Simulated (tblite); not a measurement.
Cl4F2Ga2, singlet, geometry from GFN2-xTB (such geometries of metal compounds can be far from the true shape); GFN1-xTB (tblite).

Input for tblite:
```
$ tblite run mol.xyz --method gfn1 --charge 0 --spin 0 --efield 0,0,0.1 --json tblite.json --no-restart

# file mol.xyz
8

Ga     1.61342749     0.00143415     0.00081136
Ga    -1.61342749    -0.00143415    -0.00081136
F     -0.00110633     1.24695478    -0.00411769
Cl     2.33949676     0.00845802     1.93276290
Cl     2.34145082    -0.00429719    -1.93040894
F      0.00110633    -1.24695478     0.00411769
Cl    -2.34145082     0.00429719     1.93040894
Cl    -2.33949676    -0.00845802    -1.93276290
```

### Question
Write the output that tblite gives for this input, abridged.

### Answer

```
xTB calculator
 | screened Coulomb repulsion
 | Coulomb electrostatics
 |  * isotropic Klopman-Ohno-Mataga-Nishimoto electrostatics
 |  * onsite third-order electrostatics
 | DFT-D3(BJ) dispersion correction
 | Interactions (1)
 | [1] electric field

halogen bonding energy    0.0000000000000E+00 Eh
repulsion energy          5.1810760820510E-02 Eh
dispersion energy        -4.8500951781223E-03 Eh
interaction energy        0.0000000000000E+00 Eh
number of electrons       4.8000000000000E+01 e
integral cutoff           4.0000000000000E+01 bohr

------------------------------------------------------------
  cycle        total energy    energy error   density error
------------------------------------------------------------
      1     -30.16690925872  -3.0213870E+01   3.6214306E-01
      2     -30.28966026992  -1.2275101E-01   1.7140059E-01
      3     -30.29650571398  -6.8454441E-03   6.4665375E-02
      4     -30.29808711980  -1.5814058E-03   4.2638652E-02
      5     -30.30327116419  -5.1840444E-03   8.3721288E-03
      6     -30.30361465991  -3.4349572E-04   1.1867872E-03
      7     -30.30362148310  -6.8231829E-06   2.4077814E-04
      8     -30.30362172247  -2.3937273E-07   9.3415162E-05
      9     -30.30362176614  -4.3672774E-08   1.8902382E-06
------------------------------------------------------------

electronic energy        -3.0350582431785E+01 Eh
total energy             -3.0303621766143E+01 Eh

Post processing:
 | Mayer-Wiberg bond orders

[Info] JSON dump of results written to 'tblite.json'
```
